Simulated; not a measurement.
Question: Excited configurations of Ac3+: one electron is placed in a higher orbital outside [Hg] 6p5. The ground configuration is [Rn]. Calculated with a radial shooting solver on a logarithmic mesh with Libxc functionals: non-relativistic Kohn-Sham, BLYP, spin-polarised, spherical densities, point nucleus; open shells are filled with parallel spins first (spin-orbit coupling, left out, can overturn this in heavy ions); relativity is left out, which matters for an element this heavy. Excitation = E - E(ground); binding = E(ion) - E, where the ion is the core of charge +4; n* = 4/sqrt(2 binding) in atomic units, and the quantum defect is n - n*.

outer orbital  excitation (eV)  binding (eV)     n*  quantum defect  eigenvalue (eV)  <r> (bohr)
5f                      14.090        31.458  2.631           2.369          -24.925       1.536
6d                      17.771        27.777  2.799           3.201          -23.577       2.581
6f                      31.973        13.575  4.005           1.995          -11.386       4.589
7p                      25.885        19.663  3.327           3.673          -17.241       4.132
7d                      31.402        14.146  3.923           3.077          -12.440       5.307

Estimate the row for 7f.

Answer: excitation (eV) 36.541; binding (eV) 9.007; n* 4.916; quantum defect 2.084; eigenvalue (eV) -7.822; <r> (bohr) 7.877. The Delta-SCF ionisation energy is 45.548 eV (NIST Atomic Spectra Database: 45 eV, semi-empirical). Self-interaction in the functional shifts the binding energies and quantum defects, so they are the method's values and not measured ones. Relativity is left out here, which matters for elements this heavy. Open shells are spherical and high-spin; term and fine-structure splittings are not resolved.

Cost: 8 timed runs behind this took 0.3 to 0.48 s of wall time each (median 0.38 s), on one thread (processor not recorded).
